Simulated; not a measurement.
The numbers below are computed, except where a source is named.
All-electron atom: Fm II in [Rn] 5f12 6d1 (not the ground configuration). Code: a radial shooting solver on a logarithmic mesh with Libxc functionals. Model: Dirac Kohn-Sham, PBE, spin-unpolarised, spherical densities, finite nucleus; open shells fill j = l - 1/2 first; Fermi nuclear charge, rms radius 5.89 fm (estimated from 0.836 A^(1/3) + 0.57 fm).

Spin-orbit splittings of the eigenvalues, e(l+1/2) - e(l-1/2), with zeta = 2 splitting/(2l+1) and mean radii in bohr:

shell  occ.  splitting (eV)  zeta (eV)  <r> j=l-1/2  <r> j=l+1/2
2p        6            5846       3897      0.03950      0.05089
3p        6            1376      917.4       0.1208       0.1412
3d       10           264.4      105.8       0.1211       0.1270
4p        6           373.6      249.0       0.2760       0.3147
4d       10           66.33      26.53       0.3084       0.3195
4f       14           18.42      5.263       0.3022       0.3075
5p        6           96.66      64.44       0.5843       0.6658
5d       10           14.29      5.717       0.7281       0.7561
5f       12           1.951     0.5575        1.103        1.152
6p        6           14.52      9.678        1.405        1.697
6d        1          0.5492     0.2197        3.043        3.298

Cost: the calculation behind this took 0.21 s (wall time) on one thread (processor not recorded).
